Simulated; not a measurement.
Program: an electronic-structure code.

Input file:

```yaml
crystal:
  periodic: [false, false, false]
  atoms:
    - { symbol: C, position_ang: [-0.205096, 1.513149, -0.665807] }
    - { symbol: O, position_ang: [-0.580103, 0.3067, -0.061471] }
    - { symbol: In, position_ang: [0.647809, -1.192614, 0.468812] }
    - { symbol: O, position_ang: [-0.473217, -2.650437, 1.253867] }
    - { symbol: H, position_ang: [0.891395, 1.650357, -0.778917] }
    - { symbol: H, position_ang: [-0.574456, 2.375987, -0.07662] }
    - { symbol: H, position_ang: [-0.643858, 1.603267, -1.679883] }
    - { symbol: H, position_ang: [2.345476, -1.210613, 0.285348] }
    - { symbol: H, position_ang: [-0.055096, 1.613149, -0.665807] }
basis:
  gaussian: { orbitals: def2-SVP }
hamiltonian:
  xc: b3lyp
  dispersion: d4
neb:
  order_check: false
  images: 5
  f_tol: 0.05
  max_iterations: 8
  final_atoms:
    - { symbol: C, position_ang: [0.04132579, 1.31140172, -0.53077995] }
    - { symbol: O, position_ang: [0.62173944, 0.36414041, 0.3382294] }
    - { symbol: In, position_ang: [1.29941974, -2.01960452, -0.29000862] }
    - { symbol: O, position_ang: [-0.52609175, -1.77098869, 0.77466546] }
    - { symbol: H, position_ang: [0.8407014, 1.79255806, -1.1160889] }
    - { symbol: H, position_ang: [-0.49020824, 2.10381973, 0.02825109] }
    - { symbol: H, position_ang: [-0.67599109, 0.85340289, -1.23831441] }
    - { symbol: H, position_ang: [-0.08666431, -0.21403845, 0.74911684] }
    - { symbol: H, position_ang: [-1.02423196, -2.42069015, 1.28493909] }
  initial_path: idpp
```

Command:

```bash
$ dft run input.yaml --threads 2 --pin off --max-ram 3072MiB --backend cpu --events-out ev --progress --plain --runs-dir out
```

**Question.** Is this a sound run?

**Answer.** The last atom was typed 0.18 Å from the first. The program accepted the input, but its numbers aren't properties of this system. It did not converge within its limit.

```
WARN: NEB end point (image 0): max|allowed force component| = 1.650e3 eV/Å (the criterion of neb.relax_end_points is 1.000e-2). That is over neb.f_tol: it is no minimum, so the barrier can be far off. Relax it first
NEB end point (image 6): max|allowed force component| = 1.452e-2 eV/Å (the criterion of neb.relax_end_points is 1.000e-2)
NEB iter   1: max|band force component| = 1.607e1 eV/Å  barrier→ = 0.0000 eV  barrier← = 239.5921 eV  Δτ_max = 0.2000 Å  (411 SCF iters)
NEB iter   2: max|band force component| = 5.367e0 eV/Å  barrier→ = 0.0000 eV  barrier← = 239.5921 eV  Δτ_max = 0.2000 Å  (229 SCF iters)
NEB iter   3: max|band force component| = 9.082e0 eV/Å  barrier→ = 0.0000 eV  barrier← = 239.5921 eV  Δτ_max = 0.1015 Å  (191 SCF iters)
NEB iter   4: max|band force component| = 7.271e0 eV/Å  barrier→ = 0.0000 eV  barrier← = 239.5921 eV  Δτ_max = 0.2000 Å  (171 SCF iters)
NEB iter   5: max|band force component| = 1.076e1 eV/Å  barrier→ = 0.0000 eV  barrier← = 239.5921 eV  Δτ_max = 0.1010 Å  (175 SCF iters)
NEB iter   6: max|band force component| = 4.031e0 eV/Å  barrier→ = 0.0000 eV  barrier← = 239.5921 eV  Δτ_max = 0.1991 Å  (159 SCF iters)
NEB iter   7: max|band force component| = 3.705e0 eV/Å  barrier→ = 0.0000 eV  barrier← = 239.5921 eV  Δτ_max = 0.1002 Å  (163 SCF iters)
NEB iter   8: max|band force component| = 3.081e0 eV/Å  barrier→ = 0.0000 eV  barrier← = 239.5921 eV  Δτ_max = 0.1003 Å  (156 SCF iters)
Error: NEB band did not converge after 8 iterations: max|band force component| = 3.08e0 eV/Å (threshold 5.0e-2); raise `neb.max_iterations` in a new run, which can start from the last band evaluated (`neb.initial_path`, with `crystal.atoms` and `neb.final_atoms` set to its first and last images), …
```

Timing: the B3LYP-D4/def2-SVP path search behind this (9 atoms in its input) lasted 64 s of wall time on 2 threads of AMD EPYC 9R14 (Zen 4), with a peak memory of 0.22 GiB. The host was shared with other jobs. The program was a development build.
